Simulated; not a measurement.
One change: `CC(C)(C)[NH][Sn]([CH3])([CH3])[Cl]` becomes `CC(C)(C)[NH][Zr]([F])([F])[F]`.

PBE0-D4/def2-TZVP geometries, multiplicity 1. Each molecule was computed in one conformer, which needn't be the lowest.

Elements past krypton have def2 core potentials.

```tsv
property	`CC(C)(C)[NH][Sn]([CH3])([CH3])[Cl]`
HOMO energy (PBE0/def2-TZVPP) / eV	-6.65
size of the dipole moment (PBE/def2-TZVPP) / D	2.61
HOMO–LUMO gap (ωB97M-V/def2-TZVPP) / eV	10.50
HOMO–LUMO gap (PBE0/def2-TZVPP) / eV	6.57
HOMO energy (ωB97M-V/def2-TZVPP) / eV	-8.97
HOMO energy (B3LYP/def2-TZVPP) / eV	-6.43
```

Task: What does the change do to each property? (Best estimate.)

Result: Computed: 
| property | `CC(C)(C)[NH][Zr]([F])([F])[F]` | shift |
| --- | --- | --- |
| HOMO energy (PBE0/def2-TZVPP) / eV | -7.38 | -0.73 |
| size of the dipole moment (PBE/def2-TZVPP) / D | 3.03 | 0.42 |
| HOMO–LUMO gap (ωB97M-V/def2-TZVPP) / eV | 10.35 | -0.15 |
| HOMO–LUMO gap (PBE0/def2-TZVPP) / eV | 6.49 | -0.08 |
| HOMO energy (ωB97M-V/def2-TZVPP) / eV | -9.68 | -0.71 |
| HOMO energy (B3LYP/def2-TZVPP) / eV | -7.17 | -0.74 |

With PBE0 the HOMO falls by 0.73 eV and the LUMO falls by 0.82 eV, so the gap narrows by about 0.09 eV. PBE moves the HOMO by -0.71 eV and ωB97M-V by -0.71 eV. Dipoles are sizes alone; their direction can turn.

B3LYP here is the variant with VWN-RPA as its local correlation; programs differ in this.

Positive LUMOs are unbound, so they and the gaps depend on the basis.

Wall times of runs on species here (19 to 25 atoms): PBE0-D4/def2-TZVPP single point (2 runs), 6.5 to 12 s each; B97M-V/def2-TZVPP single point (2 runs), 7.5 to 12 s each; wB97M-V/def2-TZVPP single point (2 runs), 16 to 17 s each; PBE0-D4/def2-TZVP relaxation (2 runs), 45 to 58 s each. They ran on one NVIDIA H100 GPU, with 5 to 6 threads of AMD EPYC 7R13 (where recorded). Some hosts and some GPUs were shared, so the times are rough. The program was a development build.
